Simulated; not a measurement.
Species: the bohrium ion Bh4+. Configuration: [Hg] 5f14 6p5 6d3 7d1 (not the ground configuration). Calculated with a radial shooting solver on a logarithmic mesh with Libxc functionals: Dirac Kohn-Sham, BLYP, spin-unpolarised, spherical densities, point nucleus; open shells are shared between the two j in proportion to 2j + 1.

Spin-orbit splittings of the eigenvalues, e(l+1/2) - e(l-1/2), with zeta = 2 splitting/(2l+1) and mean radii in bohr:

shell  occ.  splitting (eV)  zeta (eV)  <r> j=l-1/2  <r> j=l+1/2
2p        6            8423       5615      0.03450      0.04706
3p        6            2016       1344       0.1073       0.1297
3d       10           362.2      144.9       0.1108       0.1171
4p        6           563.6      375.7       0.2445       0.2860
4d       10           94.84      37.93       0.2781       0.2894
4f       14           27.34      7.810       0.2696       0.2749
5p        6           155.1      103.4       0.5075       0.5919
5d       10           22.37      8.947       0.6342       0.6609
5f       14           4.145      1.184       0.8131       0.8334
6p        5           29.33      19.55        1.129        1.353
6d        3           2.651      1.061        1.710        1.790
7p        0           5.652      3.768        2.576        2.984
7d        1          0.6214     0.2486        3.830        3.942

Timing: the run behind this took 0.25 s on one thread of AMD EPYC 7R43. The host was shared, so the time is rough.
